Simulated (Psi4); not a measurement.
ditellurium (Te₂), triplet, geometry from GFN2-xTB (core potentials on Te).

Psi4 was given this input:
```
memory 2 GB

molecule {
0 3
  Te   -0.00000000   -0.00000000   -1.30099916
  Te    0.00000000    0.00000000    1.30099916
}

set basis def2-sv(p)
set reference uks

energy('pbe0')
print_variables()
```

**Question.** What is the computed number of basis functions (PBE0/def2-SV(P) in Psi4 1.11)?

**Answer.** 52

**Question.** What total energy does PBE0/def2-SV(P) give?

**Answer.** -536.0807 Eh

These values belong to the state on which the SCF converged, which isn't shown to be the lowest.
